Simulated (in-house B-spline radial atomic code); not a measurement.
Whole-atom quantities along the 52-electron series, configuration [Kr] 4d10 4f6. Breit and QED terms are first order and not part of the total energy; the density at the nucleus is averaged over the nuclear charge. Computed with a B-spline radial code for spherical atoms: Dirac-Hartree-Fock, average of the configuration, finite nuclei.

| ion | Z | E/Z² (Eh) | Σ<r²> (bohr²) | n(0)/Z³ (bohr⁻³) | Lamb diamagnetic shielding (ppm) | repulsion over attraction | Breit energy (eV) | self-energy (eV) | vacuum polarisation (eV) | Dirac less non-relativistic energy (Eh) |
| --- | --- | --- | --- | --- | --- | --- | --- | --- | --- | --- |
| Rn34+ | 86 | -3.1084 | 4.0969 | 5.2679 | 11595.1 | 0.10432 | 772.8 | 692.34 | -148.8 | -1730.65 |
| Fr35+ | 87 | -3.1244 | 3.9486 | 5.5162 | 11806.6 | 0.10301 | 805 | 726.29 | -158.52 | -1826.85 |
| Ra36+ | 88 | -3.1405 | 3.8081 | 5.768 | 12021.4 | 0.10172 | 838.21 | 761.76 | -168.84 | -1927.48 |
| Ac37+ | 89 | ? | ? | ? | ? | ? | ? | ? | ? | ? |
| Th38+ | 90 | -3.1726 | 3.5483 | 6.3093 | 12461.1 | 0.099178 | 907.84 | 837.51 | -191.47 | -2142.87 |
| Pa39+ | 91 | -3.1889 | 3.4281 | 6.678 | 12687.2 | 0.097918 | 944.36 | 877.98 | -204.08 | -2258.52 |
| U40+ | 92 | ? | ? | ? | ? | ? | ? | ? | ? | ? |
| Np41+ | 93 | -3.2214 | 3.2049 | 7.3439 | 13149.9 | 0.095443 | 1020.8 | 964.54 | -231.45 | -2505.1 |
| Pu42+ | 94 | -3.2377 | 3.1011 | 7.6063 | 13386.6 | 0.09423 | 1060.75 | 1010.83 | -246.17 | -2636.19 |

**Question.** Fill in the row of Ac37+.

**Answer.** E/Z² (Eh): -3.1566; Σ<r²> (bohr²): 3.6748; n(0)/Z³ (bohr⁻³): 6.0774; Lamb diamagnetic shielding (ppm): 12239.9; repulsion over attraction: 0.10044; Breit energy (eV): 872.51; self-energy (eV): 798.82; vacuum polarisation (eV): -179.92; Dirac less non-relativistic energy (Eh): -2033.02.

**Question.** Fill in the row of U40+.

**Answer.** E/Z² (Eh): -3.205; Σ<r²> (bohr²): 3.3138; n(0)/Z³ (bohr⁻³): 6.9089; Lamb diamagnetic shielding (ppm): 12915.6; repulsion over attraction: 0.096682; Breit energy (eV): 981.92; self-energy (eV): 920.25; vacuum polarisation (eV): -217.07; Dirac less non-relativistic energy (Eh): -2378.46.

**Question.** With what power of Z does the column «vacuum polarisation (eV)» change over this range?

**Answer.** A fit of the logarithm of its size against log Z from Z = 86 to 94 has slope 5.66.

Timing: 18 timed runs behind this needed 0.05 to 0.98 s of wall time each (median 0.34 s), on one thread (processor not recorded).
